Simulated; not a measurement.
All-electron atom: the radium ion Ra+ in [Rn] 7s1. Method: Dirac Kohn-Sham, exchange-only B88, spin-unpolarised, spherical densities, point nucleus; computed with a radial shooting solver on a logarithmic mesh with Libxc functionals.

Unscreened Slater integrals over Kohn-Sham orbitals (hartree). Large and small components are both included. Empty in this configuration: 6d3/2.

integral            value
F0(7s1/2,7s1/2)   0.20518
F0(7s1/2,6p3/2)   0.24949
G1(7s1/2,6p3/2)  0.030557
F0(7s1/2,6p1/2)   0.25341
G1(7s1/2,6p1/2)  0.018956
F0(7s1/2,6s1/2)   0.25697
G0(7s1/2,6s1/2)  0.010770
F0(7s1/2,6d3/2)   0.22163
G2(7s1/2,6d3/2)  0.092111
F0(6p3/2,6p3/2)   0.41481
F2(6p3/2,6p3/2)   0.22575
F0(6p3/2,6p1/2)   0.43912
G2(6p3/2,6p1/2)   0.22837
F0(6p3/2,6s1/2)   0.46112
G1(6p3/2,6s1/2)   0.27230
F0(6p3/2,6d3/2)   0.30053
F2(6p3/2,6d3/2)   0.13415
G1(6p3/2,6d3/2)   0.14347
G3(6p3/2,6d3/2)  0.088690
F0(6p1/2,6p1/2)   0.47012
F0(6p1/2,6s1/2)   0.49916
G1(6p1/2,6s1/2)   0.33900
F0(6p1/2,6d3/2)   0.30796
G1(6p1/2,6d3/2)   0.11164
F0(6s1/2,6s1/2)   0.53602
F0(6s1/2,6d3/2)   0.31413
G2(6s1/2,6d3/2)  0.060687
F0(6d3/2,6d3/2)   0.24975
F2(6d3/2,6d3/2)   0.12891

Cost: the run behind this took 0.26 s of wall time on one thread (processor not recorded).
